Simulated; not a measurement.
Species: the einsteinium ion Es97+. Configuration: [He].

Method: scalar-relativistic Kohn-Sham, LDA (Slater exchange, VWN5 correlation), spin-polarised, spherical densities, finite nucleus; Fermi nuclear charge, rms radius 5.85 fm (estimated from 0.836 A^(1/3) + 0.57 fm); computed with a radial shooting solver on a logarithmic mesh with Libxc functionals.

Energy parts (eV):
part                      energy
total                 -312106.33
kinetic                445609.36
electron-nucleus      -760146.68
Hartree                  4328.45
exchange-correlation    -1897.46

Orbitals (lengths in bohr, moments of r in powers of bohr; r(max) is where P^2 peaks; r(90%) holds 90 % of the orbital's charge):
| orbital | occ. | eigenvalue (eV) | r(90%) | <r^2> | r(max) |
|---|---|---|---|---|---|
| 1s | 2 | -154203.9 | 0.0227 | 0.0002095 | 0.007054 |

The highest occupied level is 1s at -154204 eV. Summed over all electrons, <r^2> = 0.0004189 bohr^2, which gives a Langevin (diamagnetic) susceptibility term of -0.000332 x 10^-6 cm^3/mol. For comparison, the ionisation energy in NIST's Atomic Spectra Database is 154344 eV (theoretical). In exact Kohn-Sham theory the highest level is minus the ionisation energy, but local and semilocal functionals leave it too shallow, through self-interaction and a potential that decays too fast; potentials with the right tail come closer. The electron density at the nucleus is 1.036e+07 e/bohr^3 (large components only).

Beside tabulated values, note that scalar-relativistic runs lack spin-orbit coupling.

The calculation behind this took 0.04 s (wall time) on one thread (processor not recorded).
